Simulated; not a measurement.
Reactions of CH6O2SSi (`CS[SiH](O)O`).

Computed with an electronic-structure code on PBE0-D4/def2-TZVP structures; ΔE is electronic, products minus reactants. CCSD(T)/CBS is the MP2 limit (def2-TZVPP, def2-QZVPP) plus CCSD(T) − MP2 in def2-TZVPP, frozen cores. This one scheme is used for every species. DFT in def2-TZVPP. Triplets are unrestricted, without spin–orbit coupling. For Ge outer-core shells are correlated without core-valence functions, which leaves a few kJ/mol of doubt a bond. Scalar relativity is left out up to krypton. Each species was taken in one conformer, which may not be the lowest.

```
                                                                    reaction  ωB97X-V (kJ/mol)
            `CS[SiH](O)O` + `O[Si](F)(F)F` → `O[SiH](O)O[Si](F)(F)F` + CH₃SH               -72
            `CS[SiH](O)O` + `C=C[SiH2]Cl` → `O[SiH](O)/C=C\[SiH2]Cl` + CH₃SH                60
                                            `CS[SiH](O)O` → `O[Si]O` + CH₃SH               204
                            `CS[SiH](O)O` → `[CH2]` (triplet) + `O[SiH](O)S`               436
                 `CS[SiH](O)O` + `[OH][AlH2]` → `O[SiH](O)[O][AlH2]` + CH₃SH               -73
                                                `CS[SiH](O)O` → `O[SiH2]OCS`               140
                                               `CS[SiH](O)O` → `OC[SiH](O)S`               157
                     `CS[SiH](O)O` + `O[SiH2]S` → `CS[SiH2]O` + `O[SiH](O)S`                 2
`CS[SiH](O)O` + `C[O][GeH]([SH])[Cl]` → `C[O][GeH]([Cl])[S]C` + `O[SiH](O)S`                 0
            `CS[SiH](O)O` + `N[SiH](Cl)Cl` → `O[SiH](O)N[SiH](Cl)Cl` + CH₃SH               -13
```

Task: Give the CCSD(T)/CBS values in the same order. (An estimate is asked.)

Result: the program gave: -72, 62, 200, 425, -74, 148, 165, 2, -1, -14 kJ/mol.

Largest T1 diagnostic: 0.015, for `O[Si]O`.

Wall-clock times of runs on species here (3 to 14 atoms): PBE0-D4/def2-TZVPP single point (19 runs), 0.35 to 6.5 s each on 2 to 4 threads, plus one NVIDIA H100 GPU for 4 of the runs; PBE0-D4/def2-TZVP vibrational analysis (11 runs), 1.9 s to 3 min each on 2 to 4 threads, plus one NVIDIA H100 GPU for one of the runs. They ran on various AMD EPYC, Arm Neoverse and Intel Xeon processors (where recorded). Some hosts and some GPUs were shared, so the times are rough. The program was a development build.
